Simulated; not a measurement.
Species: Tc+. Configuration: [Kr] 4d5 5s1.

Method: scalar-relativistic Kohn-Sham, LDA (Slater exchange, VWN5 correlation), spin-polarised, spherical densities, point nucleus; open shells are filled with parallel spins first (spin-orbit coupling, left out, can overturn this in heavy ions); computed with a radial shooting solver on a logarithmic mesh with Libxc functionals.

Energy parts (Ry):
part                        energy
total                  -8562.28563
kinetic                 8838.77719
electron-nucleus      -20621.80681
Hartree                 3468.45250
exchange-correlation    -247.70852

Orbitals (lengths in bohr, moments of r in powers of bohr):
1s up: occ. 1; eigenvalue (Ry) -1532.262; <r^2> 0.001589
1s down: occ. 1; eigenvalue (Ry) -1532.260; <r^2> 0.001589
2s up: occ. 1; eigenvalue (Ry) -219.1274; <r^2> 0.02644
2s down: occ. 1; eigenvalue (Ry) -219.0809; <r^2> 0.02643
2p up: occ. 3; eigenvalue (Ry) -196.3115; <r^2> 0.02079
2p down: occ. 3; eigenvalue (Ry) -196.2749; <r^2> 0.02078
3s up: occ. 1; eigenvalue (Ry) -38.56750; <r^2> 0.1985
3s down: occ. 1; eigenvalue (Ry) -38.53310; <r^2> 0.1983
3p up: occ. 3; eigenvalue (Ry) -31.08137; <r^2> 0.2024
3p down: occ. 3; eigenvalue (Ry) -31.04399; <r^2> 0.2021
3d up: occ. 5; eigenvalue (Ry) -18.92934; <r^2> 0.1916
3d down: occ. 5; eigenvalue (Ry) -18.87990; <r^2> 0.1912
4s up: occ. 1; eigenvalue (Ry) -6.02342; <r^2> 1.272
4s down: occ. 1; eigenvalue (Ry) -5.79737; <r^2> 1.259
4p up: occ. 3; eigenvalue (Ry) -3.97350; <r^2> 1.581
4p down: occ. 3; eigenvalue (Ry) -3.73214; <r^2> 1.565
4d up: occ. 5; eigenvalue (Ry) -1.13215; <r^2> 3.332
4d down: occ. 0; eigenvalue (Ry) -0.87866; <r^2> 3.550
5s up: occ. 1; eigenvalue (Ry) -0.91372; <r^2> 9.786
5s down: occ. 0; eigenvalue (Ry) -0.73934; <r^2> 11.28
5p up: occ. 0; eigenvalue (Ry) -0.55518; <r^2> 15.09
5p down: occ. 0; eigenvalue (Ry) -0.43522; <r^2> 18.95
6s up: occ. 0; eigenvalue (Ry) -0.23345; <r^2> 58.30
6s down: occ. 0; eigenvalue (Ry) -0.20780; <r^2> 69.07

The highest occupied level is 5s up at -12.432 eV. The density falls to 0.001 e/bohr^3 at r = 4.16 bohr. Summed over all electrons, <r^2> = 42.12 bohr^2, which gives a Langevin (diamagnetic) susceptibility term of -33.4 x 10^-6 cm^3/mol. Spin moment in Bohr magnetons: 6.

Run on one thread of a shared host, so times are rough (Arm Neoverse V2): 0.2 s of CPU time, 0.2 s wall, 14 iterations on 2648 mesh points.
